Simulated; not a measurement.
A set of 12 reactions (ligand exchange), with CCSD(T)/CBS values in kJ/mol:

| reaction | ΔE |
| --- | --- |
| `Cl[SiH](Cl)[GeH3]` + CH₃OH → `CO[SiH](Cl)Cl` + GeH₄ | -102.5 |
| `C=C([SiH3])C[SiH3]` + `CCB(O)S` → `CCB(S)O[SiH3]` + `C=C(C)[SiH3]` | -91.8 |
| `[OH][GeH]([F])[F]` + CH₃OH → `C[O][GeH]([OH])[F]` + H–F | 21.2 |
| `C=[C](F)[SnH2][CH3]` + `N=C=O` → `[CH3][SnH2][N]=C=O` + `C=CF` | -75.9 |
| `C[N](C)[In]([NH2])[NH2]` + HCl → `[NH2][In]([NH2])[Cl]` + `CNC` | -119.4 |
| `[F][SbH][AlH2]` + H₂Se → `[F][SbH][SeH]` + `[AlH3]` | -30.3 |
| `[CH3][SnH2][SiH2]O` + CH₃SH → `C[S][SnH2][CH3]` + `O[SiH3]` | -45.5 |
| `N=C1O[SiH]1O` + NH₃ → `N=C1O[SiH]1N` + H₂O | 32.9 |
| `C[Se][SiH2]S` + `[SiH3][SeH]` → `C[Se][Se][SiH3]` + `[SiH3]S` | 53.0 |
| `C=C(N)S[SiH3]` + `O[Si](F)(Cl)O[SiH3]` → `F[Si](Cl)(O[SiH3])O[SiH3]` + `C=C(N)S` | -45.2 |
| `C[SiH2][GaH2]` + `B[SeH]` → `B[Se][SiH2]C` + `[GaH3]` | -47.6 |
| `C[O][Ge]([F])([SH])[Cl]` + HCl → `[F][Ge]([SH])([Cl])[Cl]` + CH₃OH | -21.0 |

Isolated molecules relaxed with PBE0-D4/def2-TZVP; ΔE leaves out vibrations. CCSD(T)/CBS adds triple-zeta CCSD(T) − MP2 to the extrapolated MP2 energy (def2 sets, frozen cores). This one scheme is used for every species. DFT in def2-TZVPP. B3LYP here is the variant with VWN-RPA as its local correlation; programs differ in this. Elements past krypton have def2 core potentials. For Ga, Ge, In, Sb, Se, Sn outer-core shells are correlated without core-valence functions, which leaves a few kJ/mol of doubt a bond. Scalar relativity is left out up to krypton. One conformer a species, not always the lowest.

**Question.** Give the mean, mean absolute and largest difference (level minus CCSD(T)/CBS, kJ/mol) for: PBE0-D4, ωB97M-V, r2SCAN, PBE0, B3LYP, HF/def2-TZVPP, MP2/def2-TZVPP, SCS-MP2/def2-TZVPP, CCSD/def2-TZVPP, HF/def2-QZVPP, MP2/def2-QZVPP, SCS-MP2/def2-QZVPP, MP2/CBS(def2), CCSD/CBS(def2). (An estimate is asked.)

**Answer.** The calculation gave: 
| level | mean | mean absolute | largest |
| --- | --- | --- | --- |
| PBE0-D4 | 3.1 | 7.2 | -12.5 |
| ωB97M-V | -0.2 | 3.6 | -10.9 |
| r2SCAN | 1.1 | 4.6 | -15.1 |
| PBE0 | 3.2 | 8.3 | -18.1 |
| B3LYP | -1.0 | 7.1 | -18.8 |
| HF/def2-TZVPP | -10.7 | 14.8 | -40.5 |
| MP2/def2-TZVPP | -0.9 | 2.7 | -7.9 |
| SCS-MP2/def2-TZVPP | -2.4 | 4.1 | -9.4 |
| CCSD/def2-TZVPP | 0.3 | 3.9 | 7.4 |
| HF/def2-QZVPP | -11.5 | 15.8 | -39.5 |
| MP2/def2-QZVPP | -2.1 | 3.0 | -9.9 |
| SCS-MP2/def2-QZVPP | -3.4 | 4.5 | -8.5 |
| MP2/CBS(def2) | -2.4 | 3.5 | -10.7 |
| CCSD/CBS(def2) | -1.1 | 2.0 | -4.8 |

The largest T1 diagnostic in the set is 0.018, for `N=C=O` (customary mark 0.02).

CCSD(T)/CBS is a level of theory with its own doubt, and the functionals carry their triple-zeta basis error, so these figures describe this set and don't rank the functionals.

Wall times of runs on species here (2 to 16 atoms): PBE0-D4/def2-TZVPP single point (45 runs), 0.15 to 11 s each on 2 to 4 threads, plus one NVIDIA H100 GPU for 5 of the runs; wB97M-V/def2-TZVPP single point (45 runs), 0.55 to 20 s each on 2 to 4 threads, plus one NVIDIA H100 GPU for 5 of the runs; CCSD(T)/def2-TZVPP single point (45 runs), 0.25 s to 10 min each on 2 to 4 threads, plus one NVIDIA H100 GPU for 8 of the runs; PBE0-D4/def2-TZVP vibrational analysis (36 runs), 0.8 s to 4.7 min each on 2 to 4 threads, plus one NVIDIA H100 GPU for 2 of the runs. They ran on various AMD EPYC, Arm Neoverse and Intel Xeon processors (where recorded). Some hosts and some GPUs were shared, so the times are rough. The program was a development build.
